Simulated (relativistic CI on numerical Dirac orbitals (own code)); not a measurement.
Line list: Electric-dipole lines, Fm27+

Method of calculation: Dirac-Coulomb-Breit CI, orbitals from a KLI potential per configuration, QED by a radiative potential, unscaled Slater integrals (own radial code, finite nucleus).

Configurations in the expansion (outside the closed core [Kr] 4d10 4f14): 5s2.5p6.5d5, 5s2.5p6.5d4.5f, 5s2.5p5.5d6, 5s2.5p6.5d4.6s, 5s2.5p6.5d4.5g, 5s.5p6.5d6, 5s2.5p5.5d5.5f, 5s2.5p6.5d4.6p, 5s2.5p6.5d3.5f.6s, 5s2.5p5.5d5.5g, 5s.5p6.5d5.5f, 5s2.5p6.5d3.6s.6p, 5s2.5p6.5d4.6d, 5s2.5p6.5d4.7s, 5s2.5p6.5d3.6s2, 5s2.5p6.5d2.5f.6s2, 5s2.5p6.5d2.5g.6s2, 5s2.5p5.5d3.5f.6s2, 5p6.5d7, 5p5.5d8, 5p5.5d7.5f. Double excitations out of closed p, d and f shells are left out; levels of such configurations are missing from the list, as are those of other unlisted configurations, and high levels can miss mixing partners. These lack a partner that the ground configuration has and come out too high: 5s2.5p5.5d5.5g.

```
λ vac (Å)                     Lower                          Upper   A (s⁻¹)        gf  Branching (%)
   61.527    5s2.5p6.5d5 6S_5/2 [2]   5s2.5p6.5d4.5f 4F°_7/2 [398]  2.60e+11  1.18e+00            6.3
   61.870    5s2.5p6.5d5 6S_5/2 [2]   5s2.5p6.5d4.5f 4P°_5/2 [387]  2.24e+11  7.72e-01            5.7
   62.224    5s2.5p6.5d5 4P_5/2 [1]   5s2.5p6.5d4.5f 2F°_7/2 [255]  2.49e+12  1.16e+01           91.3
   62.236    5s2.5p6.5d5 6S_5/2 [2]   5s2.5p6.5d4.5f 4D°_7/2 [373]  1.78e+12  8.28e+00           56.7
   62.296    5s2.5p6.5d5 4P_5/2 [1]   5s2.5p6.5d4.5f 4D°_7/2 [253]  8.14e+11  3.79e+00           70.2
   62.309    5s2.5p6.5d5 4G_7/2 [3]   5s2.5p6.5d4.5f 2F°_7/2 [400]  4.20e+11  1.96e+00           11.9
   62.313    5s2.5p6.5d5 4P_5/2 [1]   5s2.5p6.5d4.5f 4D°_5/2 [252]  2.98e+12  1.04e+01           97.5
   62.378    5s2.5p6.5d5 6S_5/2 [2]   5s2.5p6.5d4.5f 2D°_3/2 [367]  2.30e+12  5.36e+00           80.3
   62.533    5s2.5p6.5d5 4P_5/2 [1]   5s2.5p6.5d4.5f 4P°_5/2 [248]  1.47e+12  5.17e+00           92.3
   62.549    5s2.5p6.5d5 4G_7/2 [3]   5s2.5p6.5d4.5f 4F°_7/2 [398]  2.20e+12  1.03e+01           53.6
   62.550    5s2.5p6.5d5 4D_3/2 [4]   5s2.5p6.5d4.5f 4D°_5/2 [399]  2.89e+11  1.02e+00           48.1
   62.563    5s2.5p6.5d5 6S_5/2 [2]   5s2.5p6.5d4.5f 4D°_3/2 [365]  1.01e+12  2.37e+00           66.6
   62.616    5s2.5p6.5d5 4G_7/2 [3]   5s2.5p6.5d4.5f 4F°_5/2 [396]  4.98e+11  1.76e+00           16.7
   62.619    5s2.5p6.5d5 4P_5/2 [1]   5s2.5p6.5d4.5f 4P°_3/2 [245]  1.22e+12  2.88e+00           66.8
   62.675    5s2.5p6.5d5 4P_5/2 [1]   5s2.5p6.5d4.5f 4D°_5/2 [243]  2.21e+11  7.81e-01           80.0
   62.762    5s2.5p6.5d5 6S_5/2 [2]   5s2.5p6.5d4.5f 2F°_5/2 [361]  1.10e+12  3.89e+00           69.2
   62.791    5s2.5p6.5d5 4D_3/2 [4]   5s2.5p6.5d4.5f 4F°_5/2 [396]  1.29e+12  4.57e+00           43.3
   62.808    5s2.5p6.5d5 4P_5/2 [1]   5s2.5p6.5d4.5f 2D°_3/2 [240]  2.90e+12  6.85e+00           92.0
   62.824    5s2.5p6.5d5 6S_5/2 [2]   5s2.5p6.5d4.5f 6P°_5/2 [359]  2.24e+12  7.97e+00           75.0
   62.843    5s2.5p6.5d5 4D_3/2 [4]   5s2.5p6.5d4.5f 2F°_5/2 [394]  2.92e+11  1.04e+00           59.0
   62.884    5s2.5p6.5d5 4D_3/2 [4]   5s2.5p6.5d4.5f 4D°_1/2 [392]  2.08e+12  2.47e+00           68.0
   62.903    5s2.5p6.5d5 4G_7/2 [3]   5s2.5p6.5d4.5f 4P°_5/2 [387]  2.41e+12  8.56e+00           61.4
   63.080    5s2.5p6.5d5 4D_3/2 [4]   5s2.5p6.5d4.5f 4P°_5/2 [387]  8.94e+11  3.20e+00           22.8
   63.098   5s2.5p6.5d5 2H_11/2 [5]  5s2.5p6.5d4.5f 2H°_11/2 [386]  4.63e+11  3.32e+00           81.1
   63.136    5s2.5p6.5d5 2G_9/2 [6]   5s2.5p6.5d4.5f 4F°_7/2 [398]  1.45e+12  6.94e+00           35.3
   63.191   5s2.5p6.5d5 2H_11/2 [5]  5s2.5p6.5d4.5f 4G°_11/2 [383]  2.74e+12  1.97e+01           87.6
   63.199    5s2.5p6.5d5 4G_7/2 [3]   5s2.5p6.5d4.5f 4F°_9/2 [376]  1.94e+12  1.16e+01           53.4
   63.227    5s2.5p6.5d5 2D_5/2 [7]   5s2.5p6.5d4.5f 2F°_7/2 [400]  7.96e+11  3.82e+00           22.6
   63.296    5s2.5p6.5d5 4P_5/2 [1]   5s2.5p6.5d4.5f 2F°_7/2 [228]  5.93e+11  2.85e+00           56.2
   63.379   5s2.5p6.5d5 2H_11/2 [5]   5s2.5p6.5d4.5f 4F°_9/2 [376]  9.74e+11  5.87e+00           26.8
   63.582   5s2.5p6.5d5 2H_11/2 [5]  5s2.5p6.5d4.5f 4G°_11/2 [368]  2.10e+11  1.52e+00           60.1
   63.604    5s2.5p6.5d5 2F_7/2 [9]   5s2.5p6.5d4.5f 2F°_7/2 [400]  2.02e+12  9.80e+00           57.4
   63.609    5s2.5p6.5d5 2G_9/2 [6]  5s2.5p6.5d4.5f 4G°_11/2 [383]  3.63e+11  2.64e+00           11.6
   63.799    5s2.5p6.5d5 2G_9/2 [6]   5s2.5p6.5d4.5f 4F°_9/2 [376]  5.91e+11  3.61e+00           16.3
   63.883    5s2.5p6.5d5 2G_9/2 [6]   5s2.5p6.5d4.5f 4D°_7/2 [373]  7.20e+11  3.53e+00           22.9
   63.924    5s2.5p6.5d5 2F_7/2 [9]   5s2.5p6.5d4.5f 4F°_5/2 [396]  7.41e+11  2.72e+00           24.9
   68.332    5s2.5p6.5d5 6S_5/2 [2]   5s2.5p6.5d4.5f 2F°_7/2 [228]  2.38e+11  1.33e+00           22.6
   68.969   5s2.5p6.5d5 2H_11/2 [5]   5s2.5p6.5d4.5f 2H°_9/2 [247]  1.94e+11  1.39e+00           55.9
   69.551   5s2.5p6.5d5 2H_11/2 [5]   5s2.5p6.5d4.5f 2G°_9/2 [234]  2.53e+11  1.83e+00           61.4
   71.678  5s2.5p6.5d5 2I_11/2 [13]   5s2.5p6.5d4.5f 4F°_9/2 [318]  3.50e+11  2.70e+00           34.1
   71.902   5s2.5p6.5d5 4G_9/2 [14]   5s2.5p6.5d4.5f 4F°_9/2 [318]  3.26e+11  2.53e+00           31.8
   71.974  5s2.5p6.5d5 2I_11/2 [13]  5s2.5p6.5d4.5f 2H°_11/2 [313]  2.41e+11  2.24e+00           32.1
   72.650  5s2.5p6.5d5 2I_13/2 [15]  5s2.5p6.5d4.5f 2H°_11/2 [313]  3.51e+11  3.33e+00           46.7
   72.745  5s2.5p6.5d5 2I_13/2 [15]  5s2.5p6.5d4.5f 2I°_11/2 [311]  2.57e+11  2.45e+00           61.4
   75.230  5s2.5p6.5d5 2I_13/2 [15]  5s2.5p6.5d4.5f 2L°_15/2 [267]  1.48e+11  2.01e+00          100.0
```

Terms are leading LS components. Brackets give the number of a level in order of energy, since labels repeat. The list gives strong lines, with weight on those to low levels, without lines whose two gauges differ by over a factor of 2.5, among the lowest 400 of 10734 levels, so that lines to higher ones, which can be the strongest, are missing. Levels whose partners in the same complex of configurations lie outside the list can be far off, and so can their lines. Rates are taken at the computed energies, electric ones in the length gauge.

At this charge energies of transitions that change n are usually good to better than 1 %, and those within a shell (Δn = 0) to a few per cent. Terms inside the open d or f shell come out 10 to 20 % too wide with unscaled integrals.

LS names give the leading component of a level, which can be under half, so a name can repeat, a term be missing and a line seem to break the LS rules.

Timing: the calculation behind this needed 18 s of wall time on one thread of Arm Neoverse V1. The host was shared, so the time is rough.
